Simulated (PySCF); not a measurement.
Predicted microwave data (PBE0/pcSseg-1 in PySCF (dipole) on a GFN2-xTB geometry, gas phase) for one isomer of C7H7FN2:

| Property | Result |
| --- | --- |
| Rotational constants | A = 2341, B = 1148, C = 776.9 MHz |
| Dipole components | \|μa\| = 2.24 D, \|μb\| = 2.46 D, \|μc\| = 0.01 D |
| Inertial defect | -5.54 u·Å² |
| κ | -0.53 |

Question: Which candidate fits, each taken in the one conformer that was computed?
A. `[CH2:1]=[CH:2][c:3]1[cH:4][n:5][n:6][c:7]([CH3:8])[c:9]1[F:10]` with C1–C2–C3–C4 -18°
B. `Cc1c(C#C)c(F)n(n1)C`
C. `[F:1][c:2]1[cH:3][n:4][n:5][c:6]([CH:7]2[CH2:8][CH2:9]2)[cH:10]1` with N5–C6–C7–C8 33°
D. `[CH:1]#[C:2][c:3]1[cH:4][c:5]([F:6])[n:7][n:8]1[CH2:9][CH3:10]` with N7–N8–C9–C10 89°

Answer: A. It is C=Cc1cnnc(C)c1F, an asymmetric top, point group C1. The candidates at the same level (rigid rotor, commonest isotopes):

| SMILES | A (MHz) | B (MHz) | C (MHz) | μa (D) | μb (D) | μc (D) | Δ (u·Å²) | point group | rotor |
| --- | --- | --- | --- | --- | --- | --- | --- | --- | --- |
| C=Cc1cnnc(C)c1F | 2341 | 1148 | 776.9 | 2.24 | 2.46 | 0.01 | -5.54 | C1 | asymmetric top |
| C#Cc1cc(F)nn1CC | 2013 | 1085 | 747.5 | 3.59 | 0.34 | 0.00 | -40.80 | C1 | asymmetric top |
| C#Cc1c(C)nn(C)c1F | 1977 | 1227 | 764.4 | 1.30 | 0.10 | 0.03 | -6.31 | – | asymmetric top |
| Fc1cnnc(C2CC2)c1 | 3441 | 848.9 | 718.9 | 0.43 | 2.88 | 0.00 | -39.19 | Cs | near-prolate asymmetric top |

`C#Cc1c(C)nn(C)c1F` has A 16 % too low; `C#Cc1cc(F)nn1CC` has A 14 % too low; `Fc1cnnc(C2CC2)c1` has A 47 % too high. No structure here is proved a minimum.

Time and hardware: 4 timed runs behind this (PBE0/pcSseg-1 NMR shielding; inputs of 17 atoms) took 41 s to 2.2 min of wall time each, on one thread of Arm Neoverse V1 (where recorded). Some hosts were shared with other jobs, which can slow a run.
